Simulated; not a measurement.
Reactions of `CO[SiH](Br)OC`.

Isolated molecules relaxed with PBE0-D4/def2-TZVP; ΔE leaves out vibrations. CBS: MP2 limit from def2 TZ/QZ plus the TZ coupled-cluster correction, frozen cores. This one scheme is used for every species. DFT in def2-TZVPP. def2 core potentials past Kr. For Br, I, In, K outer-core shells are correlated without core-valence functions, which leaves a few kJ/mol of doubt a bond. Scalar relativity is left out up to krypton. Each species was taken in one conformer, which may not be the lowest.

```tsv
reaction	CCSD(T)/CBS(def2) (kcal/mol)
`CO[SiH](Br)OC` + `[OH][InH][Cl]` → `CO[SiH](Cl)OC` + `[OH][InH][Br]`	?
`CO[SiH](Br)OC` + `[SH][K]` → `C[S][K]` + `CO[SiH](O)Br`	-4.2
`CO[SiH](Br)OC` + `NCBO` → `COBCN` + `CO[SiH](O)Br`	2.1
`CO[SiH](Br)OC` + `C=C(O)[SiH3]` → `C=C([SiH3])OC` + `CO[SiH](O)Br`	-6.4
`CO[SiH](Br)OC` + `C[S][Zn][SH]` → `C[S][Zn][S]C` + `CO[SiH](O)Br`	-7.9
`CO[SiH](Br)OC` + `FB(F)I` → `CO[SiH](I)OC` + `FB(F)Br`	?
```

(1) Fill in the missing values. (Best estimate.)

Largest T1 diagnostic: 0.015, for `[OH][InH][Cl]`.

Answers

(1) The calculation gave: `CO[SiH](Br)OC` + `[OH][InH][Cl]` → `CO[SiH](Cl)OC` + `[OH][InH][Br]`: -3.8 kcal/mol; `CO[SiH](Br)OC` + `FB(F)I` → `CO[SiH](I)OC` + `FB(F)Br`: -2.7 kcal/mol.

Wall times of runs on species here: PBE0-D4/def2-TZVP vibrational analysis (9 runs), 9.5 s to 2.7 min each. They ran on 2 to 4 threads of various AMD EPYC and Arm Neoverse processors (where recorded), plus one NVIDIA H100 GPU for one of the runs. Some shared hosts and GPUs; development build.
